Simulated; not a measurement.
Coulomb parameter of the 5f shell of the americium ion Am+ in the model configuration [Rn] 5f6 6d1 7s1, as a second difference U = [E(n + 0.25) + E(n - 0.25) - 2 E(n)] / (0.25)^2 with all orbitals relaxed. "Bare": the charge of the atom changes with n. "Screened": the 6d shell takes up the change at fixed total charge, which measures U(5f,5f) + U(6d,6d) - 2 U(5f,6d). All-electron calculation, scalar-relativistic Kohn-Sham, SCAN, spin-unpolarised, spherical densities, finite nucleus; meta-GGA in the generalised Kohn-Sham scheme; Fermi nuclear charge, rms radius 5.9048 fm. Program: a radial shooting solver on a logarithmic mesh with Libxc functionals. Estimate both.

Answer. U(bare) = 11.881 eV, U(screened by 6d) = 2.494 eV, against the Slater integral F0(5f,5f) = 19.563 eV with frozen orbitals.

Time and hardware: 5 timed runs behind this took 0.15 to 0.16 s of wall time each (median 0.16 s), on one thread (processor not recorded).
